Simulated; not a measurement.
System: ethyl(propyl)silane, C₅H₁₄Si (charge 0, singlet). SMILES: CCC[SiH2]CC
Structure (B3LYP-D3(BJ)/def2-TZVP minimum search):
```xyz
20

C      3.0368    -0.2515     0.6030
C      1.6762     0.3668     0.2902
C      0.8313    -0.4876    -0.6627
Si    -0.8416     0.2603    -1.0943
C     -1.8656     0.5978     0.4500
C     -2.0955    -0.6428     1.3223
H      2.9209    -1.2336     1.0679
H      3.6157     0.3757     1.2842
H      3.6228    -0.3859    -0.3093
H      1.8211     1.3618    -0.1424
H      1.1294     0.5231     1.2252
H      0.6695    -1.4793    -0.2261
H      1.3824    -0.6599    -1.5936
H     -0.6379     1.5328    -1.8375
H     -1.5837    -0.6756    -1.9812
H     -2.8249     1.0220     0.1383
H     -1.3689     1.3800     1.0323
H     -2.7107    -0.4133     2.1949
H     -1.1522    -1.0543     1.6877
H     -2.6002    -1.4340     0.7633
```

Property: vertical ionisation energy (to the doublet state of charge +1; each state is the SCF solution reached for its spin), in eV. Correlated levels leave the core frozen unless marked. UHF or UKS for open shells. Spin-orbit coupling is left out. Non-relativistic. 

```json
[
 {"level": "HF/aug-cc-pV(D+d)Z", "program": "unnamed code", "vertical ionisation energy (eV)": "9.56"},
 {"level": "HF/aug-cc-pV(T+d)Z", "program": "unnamed code", "vertical ionisation energy (eV)": "9.52"},
 {"level": "SVWN5/def2-TZVPD", "program": "unnamed code", "vertical ionisation energy (eV)": "9.60"},
 {"level": "PBE/def2-TZVPD", "program": "unnamed code", "vertical ionisation energy (eV)": "9.48"},
 {"level": "r2SCAN/def2-TZVPD", "program": "unnamed code", "vertical ionisation energy (eV)": "9.62"},
 {"level": "B3LYP/def2-TZVPD", "program": "unnamed code", "vertical ionisation energy (eV)": "9.84"},
 {"level": "PBE0/def2-TZVPD", "program": "unnamed code", "vertical ionisation energy (eV)": "9.85"},
 {"level": "BHLYP/def2-TZVPD", "program": "unnamed code", "vertical ionisation energy (eV)": "10.08"},
 {"level": "CAM-B3LYP/def2-TZVPD", "program": "unnamed code", "vertical ionisation energy (eV)": "10.11"},
 {"level": "wB97M-V/def2-TZVPD", "program": "unnamed code", "vertical ionisation energy (eV)": "10.17"},
 {"level": "wB97X-V/def2-TZVPD", "program": "unnamed code", "vertical ionisation energy (eV)": "10.19"},
 {"level": "B2PLYP/def2-TZVPD", "program": "unnamed code", "vertical ionisation energy (eV)": "9.99"},
 {"level": "MP2/aug-cc-pV(D+d)Z", "program": "unnamed code", "vertical ionisation energy (eV)": "10.36"},
 {"level": "RI-MP2/aug-cc-pV(T+d)Z", "program": "unnamed code", "vertical ionisation energy (eV)": "10.47"},
 {"level": "SCS-MP2/aug-cc-pV(D+d)Z", "program": "unnamed code", "vertical ionisation energy (eV)": "10.35"},
 {"level": "CCSD/aug-cc-pV(D+d)Z", "program": "unnamed code", "vertical ionisation energy (eV)": "10.22"},
 {"level": "CCSD(T)/aug-cc-pV(D+d)Z", "program": "unnamed code", "vertical ionisation energy (eV)": "10.19"}
]
```
